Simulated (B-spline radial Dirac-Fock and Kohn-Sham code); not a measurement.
Md: eigenvalues, ΔSCF and the reference

System: the free mendelevium atom, configuration 1s2 2s2 2p6 3s2 3p6 3d10 4s2 4p6 4d10 4f14 5s2 5p6 5d10 5f13 6s2 6p6 6d1 7s1 (not the ground configuration).

The density-functional columns are spherical, spin-unpolarised Dirac-Kohn-Sham results without Breit or QED terms: −ε is minus the orbital energy of the initial state and ΔSCF the difference of two total energies. The reference in the last column comes from Dirac-Fock energy differences between relaxed states, corrected for Breit and QED terms. All numbers are from a radial finite-basis atomic code, in eV; a selection of levels is shown. The Kohn-Sham columns are given as differences from the reference. For the 1s level of heavy atoms much of the gap between ΔSCF and the reference is the Breit and QED part, -1027.9 eV here; for other levels the error of the functional can be larger.

| level | LDA −ε − DF | LDA ΔSCF − DF | Dirac-Fock |
| --- | --- | --- | --- |
| K (1s) | +135.5 | +1037.8 | 145524.9 |
| L1 (2s) | -178.4 | -5.3 | 28400.3 |
| L2 (2p1/2) | -83.9 | +148.6 | 27441.1 |
| L3 (2p3/2) | -153.2 | +13.2 | 21358.5 |
| M1 (3s) | -122.8 | -73.6 | 7449.5 |
| M2 (3p1/2) | -92.9 | -38.5 | 7012.0 |
| M3 (3p3/2) | -98.1 | -54.3 | 5565.5 |
| M4 (3d3/2) | -72.0 | -17.8 | 4894.6 |
| M5 (3d5/2) | -76.2 | -25.3 | 4621.9 |
| N1 (4s) | -72.5 | -53.2 | 2033.0 |
| N2 (4p1/2) | -60.0 | -40.5 | 1829.3 |
| N3 (4p3/2) | -58.5 | -41.7 | 1431.7 |
| N4 (4d3/2) | -42.6 | -25.4 | 1112.9 |
| N5 (4d5/2) | -42.3 | -25.9 | 1042.7 |
| O1 (5s) | -26.9 | -18.5 | 478.3 |
| O2 (5p1/2) | -20.9 | -12.7 | 392.4 |
| O3 (5p3/2) | -23.3 | -16.0 | 290.6 |
| O4 (5d3/2) | -13.5 | -6.6 | 163.7 |
| O5 (5d5/2) | -13.5 | -6.9 | 148.4 |
| O6,7 (5f) | -2.0 | +3.4 | 7.52 |
| P2 (6p1/2) | -3.8 | +1.1 | 41.66 |
| P3 (6p3/2) | -3.2 | +1.1 | 25.53 |
| P4,5 (6d) | -1.4 | +1.1 | 2.27 |
| Q1 (7s) | -1.1 | +1.3 | 5.66 |

Values without a named source are computed, but for edge energies of neutral atoms, which are taken from tables.
